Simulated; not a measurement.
C2H5NOSe, SMILES `CNC(O)=[Se]`, relaxed with RKS PBE-D4/def2-SVP from a rough embedded geometry. The force threshold is 0.03 eV/Å; the program also tests the step.

Charge 0, multiplicity 1.

Start:

```xyz
10

C    -1.020   -0.327   -0.897
N    -0.204   -0.436    0.222
C     0.803    0.511    0.442
O     1.741    0.419    1.567
Se    1.266    2.145   -0.744
H    -0.456   -0.333   -1.880
H    -1.777   -1.127   -0.951
H    -1.570    0.675   -0.908
H    -0.339   -1.189    0.906
H     1.555   -0.338    2.242
```

```json
{"step": "1", "energy (eV)": "-71012.3447", "largest force (eV/Å)": "3.782", "largest move (Å)": "0.000"}
{"step": "2", "energy (eV)": "-71013.4164", "largest force (eV/Å)": "1.498", "largest move (Å)": "0.190"}
{"step": "3", "energy (eV)": "-71013.5694", "largest force (eV/Å)": "0.890", "largest move (Å)": "0.160"}
{"step": "4 (rejected)", "energy (eV)": "-71013.4685", "largest force (eV/Å)": "1.065", "largest move (Å)": "0.109"}
{"step": "5", "energy (eV)": "-71013.5879", "largest force (eV/Å)": "0.417", "largest move (Å)": "0.049"}
{"step": "6", "energy (eV)": "-71013.5930", "largest force (eV/Å)": "0.122", "largest move (Å)": "0.034"}
{"step": "7", "energy (eV)": "-71013.5938", "largest force (eV/Å)": "0.040", "largest move (Å)": "0.008"}
{"step": "8", "energy (eV)": "-71013.5939", "largest force (eV/Å)": "0.011", "largest move (Å)": "0.004"}
```

End:

```xyz
10

C    -1.011   -0.289   -0.899
N    -0.103   -0.335    0.231
C     0.883    0.577    0.439
O     1.640    0.394    1.544
Se    1.209    1.975   -0.664
H    -0.450   -0.336   -1.856
H    -1.706   -1.147   -0.830
H    -1.585    0.661   -0.906
H    -0.227   -1.100    0.899
H     1.350   -0.400    2.042
```

Hardware: 4 threads of a server CPU on a shared host. Wall time 13 s, peak host memory 0.16 GiB.
